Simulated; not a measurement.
The numbers below are computed, except where a source is named.
Bk I, configuration [Rn] 5f9 7s1 7p1 (not the ground configuration). Level of theory: scalar-relativistic Kohn-Sham, B86b exchange with PBE correlation, spin-polarised, spherical densities, finite nucleus; open shells are filled with parallel spins first (spin-orbit coupling, left out, can overturn this in heavy ions); Fermi nuclear charge, rms radius 5.82 fm (estimated from 0.836 A^(1/3) + 0.57 fm) (a radial shooting solver on a logarithmic mesh with Libxc functionals).

Normalised radial functions P(r) = r R(r), r in bohr:

```
   r/bohr * 6p down (the largest magnitude, 0.812, reaches the edge; | marks zero)
0.0006111                             *
 0.001004                             *
 0.001661                             *
 0.002728                             *
 0.004516                             |*
 0.007415                             | *
  0.01227                             |  *
  0.02016                             |    *
  0.03337                             |    *
  0.05479                             *
   0.0907                      *      |
   0.1489                           * |
   0.2465                             |          *
   0.4049                       *     |
   0.6648                  *          |
    1.101                             |                     *
    1.807                             |                          *
    2.992                             |        *
    4.912                             |*
    8.132                             *
    13.35                             *
```

6p down: eigenvalue -24.080 eV, 4 radial nodes at r = 0.0554, 0.157, 0.359, 0.803 bohr, <r> = 1.69 bohr, 90 % of the charge inside 2.46 bohr.

Run time: the calculation behind this took 0.4 s (wall time) on one thread (processor not recorded).
